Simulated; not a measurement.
Reaction (substitution at a C–F bond): `COC(F)OC` + CH₃OH → `COC(OC)OC` + H–F

Computed with an electronic-structure code on PBE0-D4/def2-TZVP structures; ΔE is electronic, products minus reactants. CBS: MP2 limit from def2 TZ/QZ plus the TZ coupled-cluster correction, frozen cores. This one scheme is used for every species. Functionals use def2-TZVPP. B3LYP here is the variant with VWN-RPA as its local correlation; programs differ in this. One conformer a species, not always the lowest.

`COC(F)OC`:

```xyz
13

C    -1.207   -0.990    1.295
O     0.028   -0.573    0.753
C     0.034   -0.478   -0.613
F    -0.017   -1.720   -1.172
O     1.198    0.085   -1.036
C     1.316    1.453   -0.707
H    -1.428   -2.027    1.028
H    -2.027   -0.347    0.950
H    -1.121   -0.906    2.377
H    -0.855    0.073   -0.972
H     2.227    1.809   -1.186
H     0.463    2.025   -1.092
H     1.389    1.597    0.373
```

CH₃OH:

Z-matrix (Å, degrees):
```
C
O 1 1.409
H 1 1.097 2 112.4
H 1 1.090 2 107.0 3 -118.5
H 1 1.097 2 112.4 3 123.0
H 2 0.959 1 108.5 3 -61.6
```

`COC(OC)OC`:

```xyz
17

C     1.182    1.783   -1.051
O     1.257    0.729   -0.119
C     0.036    0.349    0.394
O     0.224   -0.549    1.417
C     0.951   -1.715    1.065
O    -0.726   -0.170   -0.656
C    -2.071   -0.396   -0.307
H     0.657    2.648   -0.624
H     2.207    2.072   -1.282
H     0.672    1.475   -1.967
H    -0.495    1.206    0.845
H     0.517   -2.204    0.189
H     1.997   -1.479    0.863
H     0.886   -2.382    1.923
H    -2.584   -0.723   -1.211
H    -2.165   -1.167    0.464
H    -2.546    0.524    0.059
```

H–F:

```xyz
2

F    -0.007   -0.317    0.333
H     0.007    0.317   -0.333
```

```json
{"level": "PBE-D4", "ΔE (kJ/mol)": "-6.6"}
{"level": "B3LYP-D4", "ΔE (kJ/mol)": "-7.3"}
{"level": "HF/def2-TZVPP", "ΔE (kJ/mol)": "7.6"}
{"level": "CCSD(T)/def2-TZVPP", "ΔE (kJ/mol)": "-15.0"}
```

Problem. What does CCSD(T)/CBS give? (An estimate is asked.)

Solution. Computed: -16.5 kJ/mol. The listed levels differ from it by 9.9, 9.2, 24.1, 1.5 kJ/mol.

Largest T1 diagnostic among the species: 0.011.

The D4 term adds −11.1 kJ/mol with B3LYP and −6.5 kJ/mol with PBE0; it sums over pairs of atoms, weighted by their polarisabilities, and B3LYP, whose exchange is more repulsive, gets the larger term. In def2-TZVPP, CCSD(T) changes the Hartree–Fock value by −22.6 kJ/mol (the triples alone add −3.2 kJ/mol) and MP2 changes it by −28.1 kJ/mol.

CCSD(T)/CBS has its own doubt, a few kJ/mol and more with outer-core shells, so smaller differences from it don't rank the levels.

Wall-clock times of runs on species here (2 to 17 atoms): PBE-D4/def2-TZVPP single point (4 runs), 0.2 to 5.5 s each on 2 threads, plus one NVIDIA H100 GPU for 2 of the runs; PBE0-D4/def2-TZVPP single point (4 runs), 0.15 to 3.8 s each on 2 threads, plus one NVIDIA H100 GPU for 2 of the runs; B3LYP-D4/def2-TZVPP single point (4 runs), 0.25 to 7 s each on 2 threads, plus one NVIDIA H100 GPU for 2 of the runs; CCSD(T)/def2-TZVPP single point (4 runs), 0.25 to 23 s each on 2 threads, plus one NVIDIA H100 GPU for 2 of the runs; PBE0-D4/def2-TZVP relaxation (4 runs), 0.76 to 29 s each on 2 threads, plus one NVIDIA H100 GPU for 2 of the runs; PBE0-D4/def2-TZVP vibrational analysis (2 runs), 1.2 to 29 s each on 2 threads. The processor was AMD EPYC 7R13 (where recorded). Some hosts and some GPUs were shared, and the program was a development build.
